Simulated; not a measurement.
Al(PMe2H)H3 (C₂H₁₀AlP). Charge 0, multiplicity 1. Geometry PBE-D4/def2-SVP; atoms count from 1.

| atom | x (Å) | y (Å) | z (Å) |
| --- | --- | --- | --- |
| Al1 | -0.949 | 1.371 | -1.566 |
| P2 | 0.480 | -0.115 | -0.203 |
| C3 | 0.865 | 0.565 | 1.464 |
| C4 | -0.280 | -1.762 | 0.112 |
| H5 | 1.780 | -0.476 | -0.683 |
| H6 | 1.445 | 1.501 | 1.344 |
| H7 | 1.436 | -0.150 | 2.087 |
| H8 | -0.092 | 0.815 | 1.964 |
| H9 | -1.280 | -1.601 | 0.562 |
| H10 | -0.419 | -2.283 | -0.856 |
| H11 | 0.337 | -2.387 | 0.787 |
| H12 | -2.151 | 1.368 | -0.475 |
| H13 | -1.145 | 0.462 | -2.886 |
| H14 | -0.027 | 2.693 | -1.650 |

Q: Estimate the Mulliken populations from the PBE0/def2-TZVP orbitals of the program.

A: 
```json
{"atom": "Al1", "charge (e)": "0.14"}
{"atom": "P2", "charge (e)": "0.10"}
{"atom": "C3", "charge (e)": "-0.42"}
{"atom": "C4", "charge (e)": "-0.42"}
{"atom": "H5", "charge (e)": "0.08"}
{"atom": "H6", "charge (e)": "0.17"}
{"atom": "H7", "charge (e)": "0.15"}
{"atom": "H8", "charge (e)": "0.16"}
{"atom": "H9", "charge (e)": "0.16"}
{"atom": "H10", "charge (e)": "0.17"}
{"atom": "H11", "charge (e)": "0.15"}
{"atom": "H12", "charge (e)": "-0.15"}
{"atom": "H13", "charge (e)": "-0.15"}
{"atom": "H14", "charge (e)": "-0.14"}
```
Mulliken values and Mayer orders depend strongly on the basis.

Q: And the Mayer bond orders between bonded heavy atoms (over 0.3)?

A: Al1–P2 0.61 (2.47 Å); P2–C3 1.01 (1.84 Å); P2–C4 1.01 (1.84 Å).
